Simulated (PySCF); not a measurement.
Electric field gradients and quadrupole coupling constants

Tc(SnMe3)(CO)5, C8H9O5SnTc (singlet state).
Cartesian coordinates in Å at the PBE0-D3(BJ)/def2-SVP level; atoms count from 1:
```
atom  x, y, z in Å
Tc1    0.0092   -0.0179   -1.8447
Sn2   -0.0369    0.0125    0.9574
C3     0.8400    1.8372    1.7217
C4    -2.0450   -0.1494    1.7438
C5     1.1216   -1.6341    1.7512
H6     0.8353    1.8194    2.8216
H7     0.2752    2.7166    1.3804
H8     1.8801    1.9323    1.3767
H9    -2.6597    0.7021    1.4181
H10   -2.5222   -1.0781    1.3988
H11   -2.0096   -0.1589    2.8434
H12    0.7062   -2.5972    1.4212
H13    2.1655   -1.5659    1.4110
H14    1.1076   -1.6019    2.8509
C15    0.0901   -0.0481   -3.7929
O16    0.1404   -0.0673   -4.9351
C17    1.9646    0.0422   -1.5516
O18    3.0869    0.0788   -1.3425
C19   -1.9654   -0.0693   -1.7275
O20   -3.1025   -0.0986   -1.6299
C21   -0.0602    1.9536   -1.6834
O22   -0.1059    3.0876   -1.5596
C23    0.0522   -1.9830   -1.6164
O24    0.0748   -3.1127   -1.4525
```

Field gradients from the PBE0/pcSseg-1 (def2-TZVP on Sn, def2-TZVP on Tc) density (PySCF, non-relativistic but for the core potentials past Kr), principal values in atomic units, ordered |Vxx| ≤ |Vyy| ≤ |Vzz|:

| atom | Vxx | Vyy | Vzz |
| --- | --- | --- | --- |
| O16 | 0.1102 | 0.1128 | -0.2230 |
| O18 | -0.0272 | -0.2410 | 0.2682 |
| O20 | -0.0260 | -0.2470 | 0.2730 |
| O22 | -0.0238 | -0.2455 | 0.2693 |
| O24 | -0.0246 | -0.2434 | 0.2680 |

Problem. Find the asymmetry η = (Vxx − Vyy)/Vzz and the couplings χ = eQV/h (234.96 MHz × Q in barn × V in au), with Q(17O) = −0.0256 b.

Solution. 
```tsv
atom	environment	nucleus	η	χzz (MHz)	χxx (MHz)	χyy (MHz)
O16	oxygen bonded to C	17O	0.01	1.341	-0.663	-0.678
O18	oxygen bonded to C	17O	0.80	-1.613	0.164	1.450
O20	oxygen bonded to C	17O	0.81	-1.642	0.156	1.486
O22	oxygen bonded to C	17O	0.82	-1.620	0.143	1.476
O24	oxygen bonded to C	17O	0.82	-1.612	0.148	1.464
```

The gradient is axial or nearly so (η below 0.05) at O16. 

Problem. What is Vzz at O22 in SI units (1 au = 9.71736 × 10²¹ V/m²)?

Solution. 0.2693 au = 2.617 × 10²¹ V/m².

Problem. And the gradient at the other heavy atoms, for which no coupling is worked out here?

Solution. 
```csv
atom,environment,Vzz (au),η
C15,carbon bonded to O and Tc,-0.744,0.00
C17,carbon bonded to O and Tc,-0.760,0.09
C19,carbon bonded to O and Tc,-0.762,0.09
C21,carbon bonded to O and Tc,-0.762,0.09
C23,carbon bonded to O and Tc,-0.762,0.09
```

Problem. What couplings would deuterons (Q(2H) = 0.00286 b) have in place of the hydrogens, at this geometry?

Solution. 
```
atom  bonded to  bond length (Å)  Vzz (au)     η  χzz (kHz)
  H6         C3            1.100    0.3010  0.03        202
  H7         C3            1.099    0.3009  0.04        202
  H8         C3            1.100    0.3009  0.04        202
  H9         C4            1.100    0.3014  0.04        203
 H10         C4            1.100    0.3014  0.04        203
 H11         C4            1.100    0.3008  0.03        202
 H12         C5            1.100    0.3007  0.04        202
 H13         C5            1.100    0.3006  0.04        202
 H14         C5            1.100    0.3008  0.03        202
```

Geometry: PBE0-D3(BJ)/def2-SVP; no solvent, vibrations or thermal averaging. Atoms past krypton carry effective core potentials; spin–orbit coupling is left out. A larger basis could move these couplings by a tenth or more.

Time and hardware: the PySCF run behind this (24 atoms in its input) took 2.3 min of wall time on 2 threads of Intel Xeon at 2.6 GHz, with a peak memory of 2.9 GiB. The host was shared with other jobs, which can slow a run.
